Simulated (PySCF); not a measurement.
Input for PySCF:
```python
from pyscf import gto, scf

mol = gto.M(
    atom='''
Cl    2.230833    0.178301    0.001666
C     0.505653    0.040415    0.000378
C    -0.270115    1.188040    0.019311
C    -1.649225    1.070452    0.018162
C    -2.244936   -0.179428   -0.001677
C    -1.458233   -1.318817   -0.020483
C    -0.077952   -1.215859   -0.019571
H     0.201293    2.158229    0.034705
H    -2.258747    1.961460    0.032865
H    -3.320984   -0.265432   -0.002481
H    -1.918469   -2.295326   -0.035985
H     0.541595   -2.098853   -0.034150
''',
    basis='sto-3g',
    charge=0,
    spin=0,
    verbose=4,
)

mf = scf.RHF(mol)
mf.kernel()
mo_i, mo_e, stable_i, stable_e = mf.stability(internal=True, external=True, return_status=True, nroots=6, tol=1e-6)
print('internally stable:', stable_i, ' externally stable:', stable_e)
if not stable_e:
    umf = mf.to_uhf() if not hasattr(mf, 'xc') else mf.to_uks()
    umf.scf_summary = {}
    umf.kernel(umf.make_rdm1(mo_e, umf.mo_occ))
```

**Question.** What total energy does the first, restricted run (RHF/STO-3G) give, and is that solution stable?

**Answer.** -681.893758 Ha. The solution is internally stable but externally unstable: the UHF run that follows ends lower, at -681.910690 Ha, with ⟨S²⟩ = 0.87.

**Question.** Estimate the dipole moment of the restricted (RHF/STO-3G) solution for this input.

**Answer.** 2.40 D

**Question.** Give the Mulliken (on the basis functions themselves) charges in atom order for the restricted (RHF/STO-3G) solution.

**Answer.** Cl1 -0.14, C2 0.04, C3 -0.06, C4 -0.06, C5 -0.06, C6 -0.06, C7 -0.06, H8 0.08, H9 0.07, H10 0.07, H11 0.07, H12 0.08

**Question.** What nuclear repulsion energy does HF/STO-3G give?

**Answer.** 317.5051 Eh

**Question.** What is the computed number of basis functions (HF/STO-3G)?

**Answer.** 44

**Question.** Predict the HOMO-LUMO gap of the restricted (RHF/STO-3G) solution.

**Answer.** 14.51 eV
